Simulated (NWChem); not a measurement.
```csv
,SMILES,formula,geometry optimised at
A,O[Si]([NH][Al]([OH])[OH])(O)O,AlSiNH6O5,PBE-D3(BJ)/def2-SVP
B,F[SiH],"SiHF, singlet",PBE-D3(BJ)/def2-SVP
C,O(C(C)C)C(=O)C(=C)C,C7H12O2,PBE0/def2-SVP
D,F[SiH2]/C=C(/F)Cl,C2H3ClF2Si,B3LYP/6-31G* (spherical d)
```

Q: Rank by dipole moment, lowest first, as NWChem gives it at PBE/cc-pVDZ. Flexible species stand in one conformer each, which need not be the lowest.

A: D (0.61 D), B (0.92 D), C (1.50 D), A (1.90 D)
